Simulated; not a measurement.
System: BH, net charge 0, triplet state. 
Geometry from a B3LYP-D3(BJ)/def2-TZVP optimisation:
```xyz
2

B      0.0000     0.0000    -0.1987
H      0.0000     0.0000     0.9933
```
Charge 0, spin multiplicity 3.

Basis-set convergence of Hartree-Fock and MP2 correlation energies (hartree) with the program. Frozen core in correlated methods unless marked; unrestricted references for open shells; no spin-orbit coupling. Non-relativistic.

| basis | functions | E(HF) | E(corr, MP2) |
|---|---|---|---|
| cc-pVDZ | 19 | -25.11174 | -0.04011 |
| cc-pVTZ | 44 | -25.11664 | -0.05031 |
| cc-pVQZ | 85 | -25.11802 | -0.05378 |
| cc-pV5Z | 146 | -25.11831 | -0.05505 |

Task: Extrapolate the correlation energy of the two largest sets (X = 4 and 5) as X^-3.

Result: E(corr) = (125·(-0.05505) - 64·(-0.05378))/61 = -0.0564 Eh, an estimate of the basis-set limit. The largest set recovers 97.6 % of it.
